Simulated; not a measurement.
The numbers below are computed, except where a source is named.
Species: Cf LXV. Configuration: [Ar] 3d10 4s2 4p4. Code: a radial shooting solver on a logarithmic mesh with Libxc functionals. Model: scalar-relativistic Kohn-Sham, PBE, spin-polarised, spherical densities, finite nucleus; open shells are filled with parallel spins first (spin-orbit coupling, left out, can overturn this in heavy ions); Fermi nuclear charge, rms radius 5.84 fm (estimated from 0.836 A^(1/3) + 0.57 fm).

Normalised radial functions P(r) = r R(r), r in bohr:

```
   r/bohr * 3d down (the largest magnitude, 2.94, reaches the edge; | marks zero)
0.0009274 *
 0.001046 *
  0.00117 *
 0.001319 *
 0.001487 *
 0.001676 *
 0.001875 *
 0.002114 *
 0.002384 *
 0.002688 *
 0.003006 *
 0.003389 *
 0.003821 *
 0.004309 *
 0.004819 *
 0.005434 *
 0.006127 *
 0.006908 *
 0.007788 |*
 0.008711 |*
 0.009822 |*
  0.01107 |*
  0.01249 | *
  0.01397 | *
  0.01575 |  *
  0.01775 |   *
  0.02002 |     *
  0.02239 |      *
  0.02525 |        *
  0.02846 |           *
  0.03209 |              *
   0.0359 |                 *
  0.04047 |                     *
  0.04563 |                          *
  0.05145 |                               *
  0.05755 |                                    *
  0.06489 |                                          *
  0.07316 |                                               *
  0.08249 |                                                   *
    0.093 |                                                     *
    0.104 |                                                      *
   0.1173 |                                                     *
   0.1322 |                                                  *
   0.1491 |                                            *
   0.1668 |                                      *
    0.188 |                              *
    0.212 |                       *
    0.239 |                *
   0.2674 |          *
   0.3015 |     *
   0.3399 |  *
   0.3832 | *
   0.4286 |*
   0.4833 *
   0.5449 *
   0.6144 *
   0.6872 *
   0.7748 *
   0.8736 *
```

3d down: eigenvalue -8091.5 eV, 0 radial nodes, <r> = 0.124 bohr, 90 % of the charge inside 0.191 bohr.

Cost: the run behind this took 0.18 s on one thread (processor not recorded).
